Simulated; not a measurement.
Four-centre ligand exchange

Start structure (CH$_{6}$ClFSi, closed shell), relaxed at PBE0-D4/def2-TZVP:

Si1  (-0.612, -0.240, -0.971)
F2  (0.326, 1.055, -1.226)
H3  (-0.273, -1.217, -2.033)
H4  (-2.014, 0.220, -1.126)
C5  (-0.272, -0.896, 0.725)
H6  (1.437, 1.934, 0.149)
Cl7  (2.024, 2.257, 1.247)
H8  (-0.900, -1.771, 0.917)
H9  (0.773, -1.197, 0.828)
H10  (-0.488, -0.146, 1.488)
(Å)

The step: CH₅FSi ([CH3][SiH2][F]) + HCl → CH₅ClSi ([CH3][SiH2][Cl]) + HF; bonds formed: Si1–Cl7, F2–H6; bonds broken: Si1–F2, H6–Cl7. Basis: def2-TZVPP and def2-QZVPP; cores frozen in the correlated methods. Extrapolation: Hartree–Fock as exp(−7.88 √X), correlation as X^−2.97. Energies below are by CCSD(T) at an estimated basis limit (MP2 extrapolated from triple and quadruple zeta, plus CCSD(T) − MP2 in triple zeta).

(1) What are the electronic barrier and the energy of the step, from the start structure to the end structure? (Judge from chemistry; the value comes from the calculation.)

T1 diagnostic: at most 0.011.

## Answers

(1) Computed: Barrier 164.4 kJ/mol; step energy 30.9 kJ/mol (uphill); reverse barrier, their difference, 133.5 kJ/mol. Barrier and step energy count from the start structure, the reverse barrier from the end structure.

The saddle point: One imaginary mode of 380i cm⁻¹.
```
   pair  start (Å)  saddle (Å)  end (Å)
Si1–Cl7       4.25        2.45     2.09
  F2–H6       1.97        1.05     0.93
 Si1–F2       1.62        1.96     3.65
 H6–Cl7       1.29        1.66     2.21
```

Zero-point energy (harmonic, PBE0-D4): ZPE is 170.1 kJ/mol at the start and 171.5 kJ/mol at the saddle, so the barrier goes from 164.4 to 165.8 kJ/mol.

Labels in which every atom is bracketed show which atoms are joined, not bond orders.

For scale, one of the runs: CCSD(T)/def2-TZVPP, 230 basis functions, launched by `dft run in.yaml --threads 4 --pin off --events-out ev --progress --plain --max-ram 9574MiB`. Hardware: 4 CPU threads of an Intel Xeon, shared host. Wall time 100 s; peak host memory 3.8 GiB.
